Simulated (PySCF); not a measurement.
## NMR parameters of In(OCMe2)Me3

In(OCMe2)Me3, C6H15InO, point group C1.

Cartesian coordinates in Å; atom numbers follow the order of the lines, from 1:
```xyz
23

In    0.6682    0.0604   -1.4073
O     0.5741    0.0253    1.0128
C    -0.3966   -0.0429    1.7488
C    -0.2157   -0.0810    3.2341
C    -1.7913   -0.0921    1.1991
H    -0.7619    0.7564    3.6970
H    -0.6601   -1.0061    3.6358
H     0.8484   -0.0295    3.4929
H    -1.8788   -0.9649    0.5340
H    -1.9567    0.7959    0.5694
H    -2.5597   -0.1423    1.9804
C     2.8374    0.1334   -1.5412
H     3.1613    0.0583   -2.5914
H     3.2891   -0.7036   -0.9876
H     3.2309    1.0761   -1.1321
C    -0.4978    1.9005   -1.6139
H    -1.5660    1.7054   -1.7979
H    -0.1165    2.5050   -2.4518
H    -0.4064    2.5159   -0.7038
C    -0.3552   -1.8560   -1.6832
H     0.0161   -2.3603   -2.5891
H    -1.4441   -1.7342   -1.7933
H    -0.1614   -2.5302   -0.8332
```

GIAO calculations in PySCF 2.14.0 with density-fitted response routines on the PBE0-D3(BJ)/def2-SVP structure: isolated species, scalar relativity only through the core potential, equivalent atoms averaged; basis pcSseg-1 (def2-TZVP on In).

Problem. Give the isotropic shieldings (ppm) with KT2, PBE0.

Solution. 
```tsv
atoms	environment	KT2	PBE0
O2	oxygen bonded to C, In	-236.2	-272.3
C3	carbon bonded to 2 C, O	-24.0	-39.2
C4/C5	carbon bonded to C, 3 H	151.9	152.2
C12/C16/C20	carbon bonded to In, 3 H	190.2	193.4
H6/H7/H8/H9/H10/H11	hydrogen on a carbon bonded to C	28.92	28.98
H13/H14/H15/H17/H18/H19/H21/H22/H23	hydrogen on a carbon bonded to In	31.40	31.58
HOMO–LUMO gap (eV)	–	2.84	4.97
```

Problem. And the chemical shifts, against references computed in the same way?

Solution. 
| atoms | nucleus, reference | KT2 | PBE0 |
| --- | --- | --- | --- |
| O2 | 17O, H2O | 566.8 | 606.8 |
| C3 | 13C, TMS | 207.3 | 223.6 |
| C4/C5 | 13C, TMS | 31.3 | 32.2 |
| C12/C16/C20 | 13C, TMS | -7.0 | -9.0 |
| H6/H7/H8/H9/H10/H11 | 1H, TMS | 2.25 | 2.29 |
| H13/H14/H15/H17/H18/H19/H21/H22/H23 | 1H, TMS | -0.22 | -0.31 |

Problem. Which part of the shielding of O2 depends on the functional?

Solution. Diamagnetic: KT2 409, PBE0 408 ppm; paramagnetic: KT2 -646, PBE0 -681 ppm. The diamagnetic part, set mainly by inner electrons, hardly moves; the paramagnetic part goes with low-lying magnetically allowed excitations and carries the spread.

In is described by an effective core potential, so it has no shielding of its own here; spin–orbit effects on the atoms bonded to it, which can be large, are absent, and the values of these neighbours are rough. Unscaled 17O shifts of doubly bonded oxygen tend to come out too high, by tens of ppm or more. Experimental scales use liquid or dissolved standards, which lie at an offset from isolated H2O (liquid H2O: subtract about 36 ppm).

Wall times with 23 atoms in the input: PBE0/pcSseg-1 In:def2-TZVP NMR shielding, 60 s; KT2/pcSseg-1 In:def2-TZVP NMR shielding, 66 s. They ran on one thread of Intel Xeon 6975P-C. This isn't a like-for-like benchmark. The hosts were shared with other jobs.
